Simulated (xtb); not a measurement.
xtb input (GFN1-xTB):

```bash
xtb mol.xyz --gfn 1 --opt tight --chrg 0 --uhf 2
```
mol.xyz:
```
2

Ga    -0.00000000    -0.00000000    -0.77799776
Cl     0.00000000     0.00000000     1.41870179
```

Output:

```
-----------------------------------------------------------
     |                   =====================                   |
     |                           x T B                           |
     |                   =====================                   |
     |                         S. Grimme                         |
     |          Mulliken Center for Theoretical Chemistry        |
     |                    University of Bonn                     |
      -----------------------------------------------------------

   xtb is free software: you can redistribute it and/or modify it under
   the terms of the GNU Lesser General Public License as published by
   the Free Software Foundation, either version 3 of the License, or
   (at your option) any later version.

   xtb is distributed in the hope that it will be useful,
   but WITHOUT ANY WARRANTY; without even the implied warranty of
   MERCHANTABILITY or FITNESS FOR A PARTICULAR PURPOSE.  See the
   GNU Lesser General Public License for more details.

   Cite this work as:
   * C. Bannwarth, E. Caldeweyher, S. Ehlert, A. Hansen, P. Pracht,
     J. Seibert, S. Spicher, S. Grimme, WIREs Comput. Mol. Sci., 2020, 11,
     e01493. DOI: 10.1002/wcms.1493

   for GFN2-xTB:
   * C. Bannwarth, S. Ehlert and S. Grimme., J. Chem. Theory Comput., 2019,
     15, 1652-1671. DOI: 10.1021/acs.jctc.8b01176
   for GFN1-xTB:
   * S. Grimme, C. Bannwarth, P. Shushkov, J. Chem. Theory Comput., 2017,
     13, 1989-2009. DOI: 10.1021/acs.jctc.7b00118
   for GFN0-xTB:
   * P. Pracht, E. Caldeweyher, S. Ehlert, S. Grimme, ChemRxiv, 2019, preprint.
     DOI: 10.26434/chemrxiv.8326202.v1
   for GFN-FF:
   * S. Spicher and S. Grimme, Angew. Chem. Int. Ed., 2020, 59, 15665-15673.
     DOI: 10.1002/anie.202004239

   for ALPB and GBSA implicit solvation:
   * S. Ehlert, M. Stahn, S. Spicher, S. Grimme, J. Chem. Theory Comput.,
     2021, 17, 4250-4261. DOI: 10.1021/acs.jctc.1c00471

   for ddCOSMO and CPCM-X implicit solvation:
   * M. Stahn, S. Ehlert, S. Grimme, J. Phys. Chem. A,
     2023, XX, XXXX-XXXX. DOI: 10.1021/acs.jpca.3c04382

   for DFT-D4:
   * E. Caldeweyher, C. Bannwarth and S. Grimme, J. Chem. Phys., 2017,
     147, 034112. DOI: 10.1063/1.4993215
   * E. Caldeweyher, S. Ehlert, A. Hansen, H. Neugebauer, S. Spicher,
     C. Bannwarth and S. Grimme, J. Chem. Phys., 2019, 150, 154122.
     DOI: 10.1063/1.5090222
   * E. Caldeweyher, J.-M. Mewes, S. Ehlert and S. Grimme, Phys. Chem. Chem. Phys.
     2020, 22, 8499-8512. DOI: 10.1039/D0CP00502A

   for sTDA-xTB:
   * S. Grimme and C. Bannwarth, J. Chem. Phys., 2016, 145, 054103.
     DOI: 10.1063/1.4959605

   in the mass-spec context:
   * V. Asgeirsson, C. Bauer and S. Grimme, Chem. Sci., 2017, 8, 4879.
[...]
   0.8230   0.0514  -0.0000  total (au/Debye):    0.825   2.096
 dE (eV)             :    6.776
 oscillator strength :  0.15962E+00

 SCC (total)                   0 d,  0 h,  0 min,  0.002 sec
 SCC setup                      ...        0 min,  0.000 sec (  2.045%)
 Dispersion                     ...        0 min,  0.000 sec (  0.380%)
 classical contributions        ...        0 min,  0.000 sec (  0.152%)
 integral evaluation            ...        0 min,  0.001 sec ( 30.031%)
 iterations                     ...        0 min,  0.000 sec ( 13.068%)
 molecular gradient             ...        0 min,  0.001 sec ( 22.236%)
 printout                       ...        0 min,  0.001 sec ( 31.736%)

         :::::::::::::::::::::::::::::::::::::::::::::::::::::
         ::                     SUMMARY                     ::
         :::::::::::::::::::::::::::::::::::::::::::::::::::::
         :: total energy              -5.390053547192 Eh    ::
         :: gradient norm              0.000005039076 Eh/a0 ::
         :: HOMO-LUMO gap              0.000000000000 eV    ::
         ::.................................................::
         :: SCC energy                -5.393824078788 Eh    ::
         :: -> electrostatic           0.000247268892 Eh    ::
         :: repulsion energy           0.004176143416 Eh    ::
         :: dispersion energy         -0.000405611819 Eh    ::
         :: halogen bond corr.         0.000000000000 Eh    ::
         :: add. restraining           0.000000000000 Eh    ::
         :: total charge               0.000000000000 e     ::
         :::::::::::::::::::::::::::::::::::::::::::::::::::::

           -------------------------------------------------
          |                Property Printout                |
           -------------------------------------------------

    * Orbital Energies and Occupations

         #    Occupation            Energy/Eh            Energy/eV
      -------------------------------------------------------------
         1        2.0000           -0.9088271             -24.7304
         2        2.0000           -0.5343614             -14.5407
         3        2.0000           -0.4795086             -13.0481
         4        2.0000           -0.4795086             -13.0481
         5        1.0000           -0.4199581             -11.4276
         6        0.5000           -0.1709565              -4.6520 (HOMO)
         7        0.5000           -0.1709565              -4.6520 (LUMO)
         8                         -0.0895897              -2.4379
         9                         -0.0895897              -2.4379
        10                         -0.0745012              -2.0273
        11                         -0.0443882              -1.2079
        12                         -0.0443882              -1.2079
        13                         -0.0381294              -1.0376
        14                         -0.0381294              -1.0376
        15                         -0.0121497              -0.3306
        16                         -0.0038883              -0.1058
        17                         -0.0038883              -0.1058
        18                          0.2570862               6.9957
      -------------------------------------------------------------
                  HL-Gap            0.0000000 Eh            0.0000 eV
             Fermi-level           -0.3101869 Eh           -8.4406 eV

  Mulliken/CM5 charges         n(s)   n(p)   n(d)
     1Ga    0.06128  0.05421   1.487  1.211  0.241
     2Cl   -0.06128 -0.05421   1.908  5.110  0.044

Wiberg/Mayer (AO) data.
largest (>0.10) Wiberg bond orders for each atom

 ---------------------------------------------------------------------------
     #   Z sym  total        # sym  WBO       # sym  WBO       # sym  WBO
 ---------------------------------------------------------------------------
     1  31 Ga   1.347 --     2 Cl   1.347
     2  17 Cl   1.347 --     1 Ga   1.347
 ---------------------------------------------------------------------------

Topologies differ in total number of bonds
Writing topology from bond orders to xtbtopo.mol

 dipole moment from electron density (au)
     X       Y       Z
   0.0000  -0.0000  -0.7150  total (Debye):    1.817

           -------------------------------------------------
          |                Geometry Summary                 |
           -------------------------------------------------

      molecular mass/u    :      105.1760036
   center of mass at/Å    :       -0.0000000       0.0000000      -0.0403858
  moments of inertia/u·Å² :       -0.4009618E-57   0.1152278E+03   0.1152278E+03
Note: The following floating-point exceptions are signalling: IEEE_UNDERFLOW_FLAG IEEE_DENORMAL
normal termination of xtb
rotational constants/cm⁻¹ :       -0.4204299E+59   0.1462983E+00   0.1462983E+00

 * 1 selected distances

     #   Z          #   Z                                           value/Å
     0   0          0   0                                         0.0000000 (max)

 * 0 distinct bonds (by element types)

   Z      Z             #   av. dist./Å        max./Å        min./Å

optimized geometry written to: xtbopt.xyz

           -------------------------------------------------
          | TOTAL ENERGY               -5.390053547192 Eh   |
          | GRADIENT NORM               0.000005039076 Eh/α |
          | HOMO-LUMO GAP               0.000000000000 eV   |
           -------------------------------------------------

------------------------------------------------------------------------
------------------------------------------------------------------------
 total:
 SCF:
 ANC optimizer:
```
